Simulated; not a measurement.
Reactions of `C=C(C)BC`.

Computed with an electronic-structure code on PBE0-D4/def2-TZVP structures; ΔE is electronic, products minus reactants. CBS: MP2 limit from def2 TZ/QZ plus the TZ coupled-cluster correction, frozen cores. This one scheme is used for every species. DFT in def2-TZVPP. Elements past krypton have def2 core potentials. For Br, Ga, I outer-core shells are correlated without core-valence functions, which leaves a few kJ/mol of doubt a bond. Scalar relativity is left out up to krypton. One conformer a species, not always the lowest.

```
                                                   reaction  ωB97X-V (eV)  r2SCAN-D4 (eV)
`C=C(C)BC` + `CC(=O)[SiH2]N` → `CB[SiH2]N` + `C=C(C)C(C)=O`          0.26            0.25
        `C=C(C)BC` + `C=CC(=C)I` → `C=C(I)BC` + `C=CC(=C)C`         -0.15           -0.16
       `C=C(C)BC` + `N[SiH](O)F` → `CBO[SiH](N)F` + propene         -1.23           -1.21
        `C=C(C)BC` + `CCC(=O)O` → `CBCC` + methacrylic acid          0.14            0.12
     `C=C(C)BC` + `[BH2][GaH2]` → `C[BH][GaH2]` + `BC(=C)C`          0.05            0.05
                       `C=C(C)BC` + HBr → `C=C(Br)BC` + CH₄          0.01           -0.05
                         `C=C(C)BC` + H–F → `CBF` + propene         -1.40           -1.39
```

Problem. Give the CCSD(T)/CBS values in the same order. (Estimate.)

Solution. Computed: 0.29, -0.15, -1.20, 0.17, 0.05, -0.01, -1.29 eV.

Largest T1 diagnostic: 0.014, for `C=C(C)C(=O)O`.

Wall-clock times of runs on species here (2 to 14 atoms): PBE0-D4/def2-TZVPP single point (21 runs), 0.15 to 4.1 s each on 2 to 4 threads, plus one NVIDIA H100 GPU for one of the runs; PBE0-D4/def2-TZVP vibrational analysis (15 runs), 1.2 s to 3.1 min each on 2 to 4 threads. They ran on various AMD EPYC, Arm Neoverse and Intel Xeon processors (where recorded). Some hosts and some GPUs were shared with other jobs. The program was a development build.
